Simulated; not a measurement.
Reaction (redistribution): `[SiH3][SiH2][GeH2][SiH2][GeH3]` + `[AlH2][SiH2][SiH2][SiH3]` → `[AlH2][SiH2][GeH3]` + `[SiH3][SiH2][SiH2][GeH2][SiH2][SiH3]`

Isolated molecules relaxed with PBE0-D4/def2-TZVP; ΔE leaves out vibrations. CBS: MP2 limit from def2 TZ/QZ plus the TZ coupled-cluster correction, frozen cores. DFT in def2-TZVPP. HSE06 is defined as in plane-wave codes. For Ge outer-core shells are correlated without core-valence functions, which leaves a few kJ/mol of doubt a bond. Scalar relativity is left out up to krypton. One conformer a species, not always the lowest. Close contacts that the SMILES don't draw, and that count in the energies: H···Al 2.01 Å in `[AlH2][SiH2][SiH2][SiH3]`.

`[SiH3][SiH2][GeH2][SiH2][GeH3]`:

```xyz
17

Si   -2.068   -1.685   -0.052
Si    0.248   -1.978    0.061
Ge    1.317   -0.370   -1.334
Si    0.479    1.791   -0.788
Ge    0.538    2.093    1.571
H    -2.533   -1.886   -1.451
H    -2.785   -2.641    0.835
H    -2.412   -0.298    0.364
H     0.617   -3.362   -0.346
H     0.707   -1.764    1.462
H     2.841   -0.406   -1.115
H     1.042   -0.693   -2.815
H     1.278    2.855   -1.457
H    -0.930    1.897   -1.258
H     0.055    3.496    1.975
H     1.971    1.899    2.095
H    -0.366    1.052    2.254
```

`[AlH2][SiH2][SiH2][SiH3]`:

Z-matrix (Å, degrees):
```
Si
Si 1 2.337
Al 1 2.466 2 96.3
H 1 1.490 2 111.5 3 123.0
H 1 1.491 2 107.2 3 -118.5
Si 2 2.336 1 95.5 3 35.5
H 2 1.489 1 111.5 3 -74.9
H 2 1.488 1 120.7 3 154.7
H 3 1.590 1 116.2 2 69.8
H 3 1.588 1 121.4 2 -122.2
H 6 1.485 2 112.9 1 69.8
H 6 1.486 2 120.6 1 -157.5
H 6 1.531 2 104.8 1 -42.2
```

`[AlH2][SiH2][GeH3]`:

```xyz
10

Al    1.775   -1.077   -0.841
Si   -0.317   -0.873    0.409
Ge   -1.077    1.389    0.332
H     1.749   -1.384   -2.398
H     3.167   -0.835   -0.116
H    -0.164   -1.232    1.849
H    -1.408   -1.719   -0.155
H    -2.391    1.575    1.110
H    -0.021    2.331    0.937
H    -1.313    1.826   -1.126
```

`[SiH3][SiH2][SiH2][GeH2][SiH2][SiH3]`:

Z-matrix (Å, degrees):
```
Si
Si 1 2.339
H 1 1.488 2 109.9
H 1 1.487 2 111.7 3 -120.8
H 1 1.488 2 109.3 3 118.6
Si 2 2.336 1 109.0 3 -48.7
H 2 1.490 1 109.9 3 -171.0
H 2 1.490 1 110.0 3 70.0
Ge 6 2.382 2 109.2 1 55.5
H 6 1.490 2 110.6 1 175.2
H 6 1.490 2 109.9 1 -65.1
Si 9 2.385 6 111.2 2 49.6
H 9 1.541 6 109.6 2 -71.3
H 9 1.542 6 109.7 2 170.9
Si 12 2.339 9 112.6 6 -82.9
H 12 1.490 9 109.2 6 156.7
H 12 1.490 9 109.0 6 39.1
H 15 1.488 12 110.1 9 -174.4
H 15 1.487 12 111.0 9 65.5
H 15 1.487 12 109.8 9 -54.7
```

(1) Is it downhill or uphill in electronic energy at CCSD(T)/CBS, and by how much? (Best estimate.)

(2) What do these levels give: HSE06-D4, BHLYP-D4, CAM-B3LYP-D4, ωB97M-V, PBE-QIDH, BLYP, r2SCANh, BHLYP, HF/def2-SVP, CCSD/def2-SVP, MP2/CBS(def2), CCSD/CBS(def2)? (Best estimate.)

Largest T1 diagnostic among the species: 0.014.

Answers

(1) Computed: Uphill: ΔE = +8.3 kJ/mol.

(2) Computed: HSE06-D4 12.8, BHLYP-D4 4.0, CAM-B3LYP-D4 3.7, ωB97M-V 11.3, PBE-QIDH 12.0, BLYP 2.9, r2SCANh 13.6, BHLYP 1.8, HF/def2-SVP -11.8, CCSD/def2-SVP -0.2, MP2/CBS(def2) 9.0, CCSD/CBS(def2) 5.7 kJ/mol.

At CCSD(T), def2-SVP lies −6.7 kJ/mol from the extrapolated value and def2-TZVPP −0.4 kJ/mol. In def2-TZVPP, CCSD(T) changes the Hartree–Fock value by +16.4 kJ/mol (the triples alone add +2.6 kJ/mol) and MP2 changes it by +17.1 kJ/mol.

Wall times of runs on species here (10 to 20 atoms): HSE06-D4/def2-TZVPP single point, 3.8 s on one NVIDIA H100 GPU, with 3 threads; PBE0-D4/def2-TZVPP single point (4 runs), 3.8 to 7 s each on 2 to 4 threads, plus one NVIDIA H100 GPU for 2 of the runs; CAM-B3LYP-D4/def2-TZVPP single point (4 runs), 4.2 to 6.5 s each on 2 to 4 threads, plus one NVIDIA H100 GPU for 2 of the runs; B97M-V/def2-TZVPP single point (4 runs), 4.8 to 14 s each on 2 to 4 threads, plus one NVIDIA H100 GPU for 2 of the runs; PBE0-D4/def2-TZVP relaxation (4 runs), 22 to 55 s each on 2 to 4 threads, plus one NVIDIA H100 GPU for 2 of the runs; PBE0-D4/def2-TZVP vibrational analysis (2 runs), 2.7 to 4 min each on 2 to 4 threads. They ran on various AMD EPYC and Arm Neoverse processors (where recorded). Some hosts and some GPUs were shared with other jobs. The program was a development build.
